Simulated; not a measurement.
# One elementary step

Start structure (Ge4NH15O, singlet), relaxed at PBE0-D4/def2-TZVP:

```csv
atom,x (Å),y (Å),z (Å)
Ge1,-1.4498,0.0515,0.0891
Ge2,2.1722,-0.4272,-0.7877
Ge3,-0.8808,-0.7099,2.3229
Ge4,-1.4272,-1.4952,-1.7848
H5,-2.8234,0.7711,0.1306
H6,0.2067,1.9268,0.3888
N7,-0.3654,1.6253,-0.4293
H8,1.7289,0.8618,1.1020
O9,1.3184,1.5789,1.6775
H10,2.1408,-1.9474,-1.1715
H11,1.3080,0.0764,-2.0642
H12,3.5635,-0.0361,-1.4011
H13,-0.9895,0.4593,3.3066
H14,-1.9906,-1.7351,2.6396
H15,0.4878,-1.3815,2.3533
H16,-2.7755,-2.2344,-1.6838
H17,-0.2643,-2.4779,-1.6949
H18,-1.4010,-0.6851,-3.0874
H19,-0.9238,2.3890,-0.7973
H20,0.3167,1.2896,-1.1293
H21,2.0483,2.1000,2.0209
```

The step: Ge₃NH₁₀ ([NH3][GeH]([GeH3])[GeH3]) + GeH₃ + H₂O → Ge₃NH₉ ([NH2][GeH]([GeH3])[GeH3]) + GeH₄ + H₂O; bonds formed: Ge2–H8, H6–O9; bonds broken: H6–N7, H8–O9. Program: an electronic-structure code. Basis: def2-TZVPP and def2-QZVPP. Cores are frozen in the correlated methods. Filled d shells of the heavier atoms are correlated. The def2 sets are not built for correlating such inner shells, so the correlated values are less sure here. Extrapolation: Hartree–Fock as exp(−7.88 √X), correlation as X^−2.97. Energies below are by CCSD(T) at an estimated basis limit (MP2 extrapolated from triple and quadruple zeta, plus CCSD(T) − MP2 in triple zeta).

(1) What are the electronic barrier and the energy of the step, from the start structure to the end structure? (To be estimated.)

No T1 diagnostic of these runs exceeds 0.013.

Answers

(1) The calculation gives: Barrier 30.0 kJ/mol; step energy -114.7 kJ/mol (downhill); reverse barrier, their difference, 144.7 kJ/mol. Barrier and step energy count from the start structure, the reverse barrier from the end structure.

The saddle point: One imaginary mode of 1192i cm⁻¹.
| pair | start (Å) | saddle (Å) | end (Å) |
| --- | --- | --- | --- |
| Ge2–H8 | 2.33 | 1.91 | 1.53 |
| H6–O9 | 1.74 | 1.28 | 0.98 |
| H6–N7 | 1.04 | 1.22 | 1.89 |
| H8–O9 | 1.01 | 1.20 | 2.92 |

Zero-point energy (harmonic, PBE0-D4): ZPE is 367.5 kJ/mol at the start and 349.3 kJ/mol at the saddle, so the barrier goes from 30.0 to 11.7 kJ/mol.

Labels in which every atom is bracketed show which atoms are joined, not bond orders.

For scale, one of the runs: CCSD(T)/def2-TZVPP, 464 basis functions, launched by `dft run in.yaml --threads 11 --pin off --events-out ev --progress --plain --max-ram 174080MiB --backend cuda --devices 0, --max-vram 75GiB`. The run took 35 s on 11 CPU threads of an AMD EPYC 7R13 and one NVIDIA H100 (shared host), with 1.2 GiB of host memory at its peak.
